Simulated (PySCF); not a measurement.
A small calculation by hand: oscillator strength and radiative lifetime

In2(mu-Cl)2(F)4 (Cl₂F₄In₂), SMILES [F][In]([F])[Cl].[F][In]([F])[Cl] (of the two monomers; the molecule is their bridged dimer), neutral, multiplicity 1.

Coordinates come from a B3LYP-D3(BJ)/def2-SVP optimisation. The isomer is the one that the SMILES or the coordinates give; other isomers of the formula were not compared. The def2 effective core potentials stand for the cores of In; spin–orbit coupling is left out.

PySCF with TDA-LC-ωPBE/def2-SVPD puts the first singlet state with f over 0.02 at 6.93 eV (vertical), with the transition dipole (0.000, 0.000, 1.223) in atomic units.

Task: Find the oscillator strength, the wavelength and the radiative lifetime that this transition would have in vacuum if emission retraced absorption.

Result: 
|μ|² = 1.4957 au, so |μ| = 3.11 D. ΔE = 6.93/27.211 = 0.2547 hartree. f = (2/3) ΔE |μ|² = 0.254 (the program prints 0.254).
λ = 1239.84/6.93 = 179 nm; ν = 55894 cm⁻¹.
Einstein's coefficient A = 0.6670 ν² f s⁻¹ (ν in cm⁻¹) = 5.3e8 s⁻¹, so τ = 1/A = 1.9 ns. This state is S6; the lower singlets have f = 0.000, 0.000, 0.003, 0.000, 0.000. The figure is the radiative limit of this one transition; relaxation, internal conversion, crossing to triplets and a medium change what is measured.
